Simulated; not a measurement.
Reactions of CH$_{4}$ClFOSi (`FCO[SiH2]Cl`).

Computed with an electronic-structure code on PBE0-D4/def2-TZVP structures; ΔE is electronic, products minus reactants. CCSD(T)/CBS adds triple-zeta CCSD(T) − MP2 to the extrapolated MP2 energy (def2 sets, frozen cores). This one scheme is used for every species, atoms too. For atomizations the MP2-based limit and the directly extrapolated one differ by several kJ/mol either way, and by 10 to 25 for some Ge, Se and Sn compounds, so smaller differences from it don't rank the levels. Functionals use def2-TZVPP. B3LYP here is the variant with VWN-RPA as its local correlation; programs differ in this. No spin–orbit coupling; open shells (•) take unrestricted orbitals. Spin–orbit coupling would lower the free atoms: a little for C, Cl, F, O, Si. Bonds to Br, Se are less sure, by a few kJ/mol each and by 10 to 20 or more in all where they break to atoms, as the def2 sets lack core-valence functions. Scalar relativity is left out up to krypton. Each species was taken in one conformer, which may not be the lowest.

```json
{"reaction": "`FCO[SiH2]Cl` → C• + Cl• + F• + 4 H• + O• + Si•", "CCSD(T)/CBS(def2) (kJ/mol)": "3263"}
{"reaction": "`FCO[SiH2]Cl` + CH₃NH₂ → `NC[SiH2]Cl` + `OCF`", "CCSD(T)/CBS(def2) (kJ/mol)": "?"}
{"reaction": "`FCO[SiH2]Cl` + `CCO` → `CCO[SiH2]Cl` + `OCF`", "CCSD(T)/CBS(def2) (kJ/mol)": "-12"}
{"reaction": "`FCO[SiH2]Cl` + NH₃ → `N[SiH2]OCF` + HCl", "CCSD(T)/CBS(def2) (kJ/mol)": "?"}
{"reaction": "`FCO[SiH2]Cl` → `FC(Cl)O[SiH3]`", "CCSD(T)/CBS(def2) (kJ/mol)": "157"}
{"reaction": "`FCO[SiH2]Cl` → `O[SiH](Cl)CF`", "CCSD(T)/CBS(def2) (kJ/mol)": "-37"}
{"reaction": "`FCO[SiH2]Cl` + H₂ → `CO[SiH2]Cl` + H–F", "CCSD(T)/CBS(def2) (kJ/mol)": "?"}
{"reaction": "`FCO[SiH2]Cl` + NH₃ → `NCO[SiH2]Cl` + H–F", "CCSD(T)/CBS(def2) (kJ/mol)": "-13"}
{"reaction": "`FCO[SiH2]Cl` + HBr → `FCO[SiH2]Br` + HCl", "CCSD(T)/CBS(def2) (kJ/mol)": "2"}
{"reaction": "`FCO[SiH2]Cl` + H₂Se → `FCO[SiH2][SeH]` + HCl", "CCSD(T)/CBS(def2) (kJ/mol)": "34"}
```

**Question.** Fill in the missing values. (An estimate is asked.)

**Answer.** The program gave: `FCO[SiH2]Cl` + CH₃NH₂ → `NC[SiH2]Cl` + `OCF`: +100.7 kJ/mol; `FCO[SiH2]Cl` + NH₃ → `N[SiH2]OCF` + HCl: +42.9 kJ/mol; `FCO[SiH2]Cl` + H₂ → `CO[SiH2]Cl` + H–F: -74.9 kJ/mol.

Largest T1 diagnostic: 0.012, for Si•.

Wall times of runs on species here (2 to 12 atoms): PBE0-D4/def2-TZVPP single point (19 runs), 0.05 to 6 s each; PBE0-D4/def2-TZVP relaxation (19 runs), 0.15 to 99 s each; PBE0-D4/def2-TZVP vibrational analysis (16 runs), 0.15 s to 5.1 min each; CCSD(T)/def2-TZVPP single point (19 runs), 0.1 s to 6.1 min each. They ran on 2 to 4 threads of various AMD EPYC, Arm Neoverse and Intel Xeon processors (where recorded). Some hosts were shared, so the times are rough. The program was a development build.
